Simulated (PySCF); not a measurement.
Cost against size for one kind of job: GIAO PBE0/pcSseg-1 NMR shielding, non-relativistic, gas phase (PySCF 2.14.0, density-fitted response routines); work: shieldings, ring-centre shieldings, charges and field gradients. Hardware: one thread, Arm Neoverse V1 (aarch64), on a shared host. The host was shared with other jobs, so the times are rough.

```
           species (SMILES)  atoms  electrons  basis functions  SCF cycles  wall time
              CC1=C(F)CC=C1     14         52              154          14          ?
         O=S(=O)(O)C=C1C=C1     12         68              163          14       20 s
         FC[C@H]1CC[SiH2]O1     16         64              171          14       36 s
         CC(C)Cn1ncc(C#N)n1     21         80              237          15          ?
[SiH3]O[SiH2]O[SiH2]n1ccnc1     20        100              241          14       61 s
               CCCPc1ccccc1     23         82              242          13       52 s
        C=C/C=C/C=C\n1cccc1     22         78              242          14       61 s
          C=P(C)(C)c1ccccc1     23         82              242          14          ?
        C=C(C)/C=C\c1ccccn1     22         78              242          14       57 s
```

Task: Estimate the withheld figures.

Result: `CC1=C(F)CC=C1`: 16 s; `CC(C)Cn1ncc(C#N)n1`: 51 s; `C=P(C)(C)c1ccccc1`: 63 s.
